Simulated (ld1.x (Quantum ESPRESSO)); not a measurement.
# Ce (Z = 58): PAW pseudisation with PBE, scalar-relativistic reference atom.

- Element: cerium (Ce)
- Generator: ld1.x (Quantum ESPRESSO) 7.5
- Type: PAW
- Functional: PBE
- Relativity: scalar-relativistic
- Frozen core: [Kr] 4d10 5s2
- Valence charge: 10
- Reference configuration: 4f1 5p6 5d1 6s0 6p0 (charge +2)
- Partial waves: 6s (bound, empty): rcut 3.05, rcutus 3.60 bohr; 6s channel at 0.1 Ry: rcut 3.05, rcutus 3.60 bohr; 5p (bound): rcut 2.50, rcutus 3.15 bohr; 6p (bound, empty): rcut 2.50, rcutus 3.15 bohr; 5d (bound): rcut 2.30, rcutus 2.50 bohr; 5d channel at 0.15 Ry: rcut 2.30, rcutus 2.50 bohr; 4f (bound): rcut 1.30, rcutus 1.65 bohr; 4f channel at 0.25 Ry: rcut 1.30, rcutus 1.65 bohr
- Local potential: all-electron potential smoothed inside 3.20 bohr (lloc = -1)
- Core correction: Bessel-smoothed model core inside 1.15 bohr
- Augmentation charge: PSQ, inside the norm-conserving radii

All-electron outer shells of the reference configuration (PBE, scalar-relativistic, ld1.x):

| shell | level (eV) | outermost node (bohr) | outermost maximum (bohr) |
| --- | --- | --- | --- |
| 4d | -123.35 | 0.31 | 0.66 |
| 5s | -53.37 | 0.75 | 1.37 |
| 5p | -35.93 | 0.81 | 1.55 |
| 4f | -18.18 | – | 0.71 |
| 5d | -14.85 | 0.92 | 2.07 |
| 6s | -13.76 | 1.79 | 3.37 |
| 6p | -10.08 | 2.09 | 4.06 |

Question: Does the generator finish with these settings?

Answer: Yes, a potential is produced.

Question: Is the overlap operator S = 1 + Σ q|β⟩⟨β| positive definite (Bessel basis up to 400 Ry)?

Answer: No: its lowest eigenvalue is -0.803, in the s channel, so the generalised eigenproblem breaks down once the basis is large enough.

Test run stopped at test 1 of 7 (negative rho).

The ghost test of this file was not conclusive. Its overlap operator is not positive definite in a basis up to 400 Ry (lowest eigenvalue s -0.80), so the file is unfit for use: the generalised eigenproblem breaks down once the basis is large enough, and its test numbers describe a broken file.

Time and hardware: the run behind this took 2.5 s (wall time) on one thread (processor not recorded).
